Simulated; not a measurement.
`[CH3][Ga]([F])[SH]` + HBr → `[CH3][Ga]([SH])[Br]` + H–F at 700 K and 1 bar (ligand exchange at a Ga–F bond).

Program: an electronic-structure code. Geometries: PBE0-D4/def2-TZVP. ΔE: electronic, gas phase. CBS: MP2 limit from def2 TZ/QZ plus the TZ coupled-cluster correction, frozen cores. This one scheme is used for every species. For Br, Ga outer-core shells are correlated without core-valence functions, which leaves a few kJ/mol of doubt a bond. Scalar relativity is left out up to krypton. Each species was taken in one conformer, which may not be the lowest.

```
              species  CCSD(T)/CBS energy (Eh)  H − E (kJ/mol)  S (J/(mol·K))
 `[CH3][Ga]([F])[SH]`              -2462.06172           193.2          459.2
                  HBr              -2573.91920            36.5          223.7
`[CH3][Ga]([SH])[Br]`              -4935.60396           192.3          478.2
                  H–F               -100.39570            45.2          198.5
```

H − E and S are ideal-gas, rigid-rotor, harmonic terms from PBE0-D4/def2-TZVP, for one conformer and one mirror image of each species. 1 Eh = 2625.50 kJ/mol, R = 8.31446 J/(mol·K).

Task: By hand: ΔE, ΔH, ΔS and ΔG.

Result: ΔE = (-4935.60396) + (-100.39570) − (-2462.06172) − (-2573.91920) = -0.01874 Eh = -49.2 kJ/mol. Δ(H − E) = 192.3 + 45.2 − 193.2 − 36.5 = 7.8, so ΔH = -41.4 kJ/mol. ΔS = 478.2 + 198.5 − 459.2 − 223.7 = -6.2 J/(mol·K). ΔG = -41.4 − 700 × (-6.2)/1000 = -37.1 kJ/mol.

Task: By hand: the equilibrium constant, and the temperature at which ΔG would vanish if ΔH and ΔS stayed fixed.

Result: log₁₀ K = −ΔG/(RT ln 10) = 2.8. ΔG = 0 at ΔH/ΔS = 6677 K, far beyond where these terms or the molecules hold.

The number of gas molecules stays the same, so ΔS is small and ΔH decides. A doubt of 5 kJ/mol in ΔE shifts log₁₀ K by 0.4 here. Other conformers and mirror images would add mixing entropy, several J/(mol·K) or more a flexible species. Modes under 60 cm⁻¹, often nearly free rotors, make the harmonic entropy too high. These are equilibria of isolated gas molecules and say nothing of rates. Largest T1 diagnostic: 0.013 (customary marks: 0.02 for closed shells, 0.045 for open ones).

Wall-clock times of runs on species here (2 to 8 atoms): PBE0-D4/def2-TZVP relaxation (4 runs), 0.76 to 90 s each; PBE0-D4/def2-TZVP vibrational analysis (4 runs), 1.2 s to 1.8 min each. They ran on 2 to 4 threads of various AMD EPYC, Arm Neoverse and Intel Xeon processors (where recorded). Some hosts were shared, and the program was a development build.
